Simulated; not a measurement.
A geometry relaxed with B3LYP-D3(BJ)/def2-TZVP, charge 0, multiplicity 1:

```xyz
8

B      1.5063    -0.2697     0.3766
C      0.7366     0.5769    -0.4177
O     -0.6368     0.6337    -0.6023
B     -1.4699    -0.2122     0.0360
H      2.2492    -0.9201     1.0014
H      1.2632     1.3284    -1.0027
H     -2.6349    -0.1004    -0.1757
H     -1.0137    -1.0364     0.7845
```

Task: Write the SMILES and the bond lengths and angles.

Result: `B=COB`
Bonds (Å): B1–C2 1.393, B1–H5 1.168, C2–O3 1.387, C2–H6 1.088, O3–B4 1.348, B4–H7 1.189, B4–H8 1.203. Angles (°): C2–B1–H5 174.0, B1–C2–O3 130.4, B1–C2–H6 117.3, O3–C2–H6 112.3, C2–O3–B4 121.6, O3–B4–H7 117.5, O3–B4–H8 119.3, H7–B4–H8 123.1.
